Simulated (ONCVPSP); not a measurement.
## Before and after: ONCV potential for Fr

Fr, optimised norm-conserving Vanderbilt (ONCV), made with ONCVPSP 4.0.1 (PBE, scalar-relativistic). Core [Xe] 4f14 5d10, reference 6s2 6p6 7s1. Waves: 6s+7s: rc 3.20 bohr, ncon 4, nbas 7, qcut 4.4 1/bohr, 2 projectors; 6p: rc 3.40 bohr, ncon 4, nbas 9, qcut 4.9 1/bohr, 2 projectors, debl 0.6 Ha; d scattering state at 0.45 Ha: rc 3.55 bohr, ncon 3, nbas 7, qcut 2.6 1/bohr, 2 projectors, debl 1.8 Ha; f scattering state at 0.37 Ha: rc 2.70 bohr, ncon 4, nbas 8, qcut 4.3 1/bohr, 1 projector. Local part: polynomial inside 2.60 bohr (lpopt 4, dvloc0 2 Ha). Core correction: none.

In the d channel the program set the typed energies aside and used 0.050, 1.850 Ha.

All-electron outer shells of the reference configuration (PBE, scalar-relativistic, ld1.x):

| shell | level (eV) | outermost node (bohr) | outermost maximum (bohr) |
| --- | --- | --- | --- |
| 6s | -28.45 | 0.88 | 1.58 |
| 6p | -12.21 | 1.01 | 1.93 |
| 7s | -2.17 | 2.12 | 4.58 |

Change: p: debl 5.4.

Cutoffs: the cutoffs (Ha) at which the residual kinetic energy of the hardest occupied pseudo-wave falls to 1 and 0.1 mHa per electron; they do not see the model core or the augmentation charge, which bear on the density cutoff. Errors are all-electron minus pseudo energies relative to the spin-unpolarised reference configuration.

**Question.** How do hardness, ghosts and transferability respond?

**Answer.** The potential gets neither clearly harder nor softer (5.0 Ha and 6.5 Ha → 5.0 Ha and 6.5 Ha); of the 4 tests that both files solve, the error grows in 3 and shrinks in 0 by more than 15 % and 0.3 meV (median size 0.3 → 56.8 meV); the range in which the p phases agree narrows (upper end 2.7 → -0.2); neither file shows a bound ghost.

| quantity | base | changed |
| --- | --- | --- |
| cutoff, loose | 5.0 Ha | 5.0 Ha |
| cutoff, tight | 6.5 Ha | 6.5 Ha |
| bound ghosts | none | none |
| GHOST(+) flags under 300 eV | none | p at 126.8 eV |
| error for 6s2 6p6 7s0, meV [ΔE 4.04 eV] | +0.2 | -2.0 |
| error for 6s2 6p6 7s0.5, meV [ΔE 1.53 eV] | 0.0 | -0.3 |
| error for 6s2 6p6 7s0 7p1, meV [ΔE 1.61 eV] | +0.4 | -112 |
| error for 6s2 6p5 7s1, meV [ΔE 16.28 eV] | -32 | -152 |
| s: phases at 3.25 bohr within 0.05 rad from the reference energy up to (Ha; the scan ends near 5) | 2.4 | 2.4 |
| p: phases at 3.45 bohr within 0.05 rad from the reference energy up to (Ha; the scan ends near 5) | 2.7 | -0.2 |
| d: phases at 3.59 bohr within 0.05 rad from the reference energy up to (Ha; the scan ends near 5) | 3.6 | 3.6 |
| f: phases at 2.75 bohr within 0.05 rad from the reference energy up to (Ha; the scan ends near 5) | 0.8 | 0.8 |

Base: The cutoffs count occupied waves only; projector 1 of the f channel, the hardest unoccupied one, needs 23 Ha at the loose tolerance. Changed file: The cutoffs count occupied waves only; projector 1 of the f channel, the hardest unoccupied one, needs 23 Ha at the loose tolerance.

Time and hardware: of two timed runs behind this, the shorter needed 8.6 s of wall time and the longer 8.7 s, on one thread (processor not recorded).
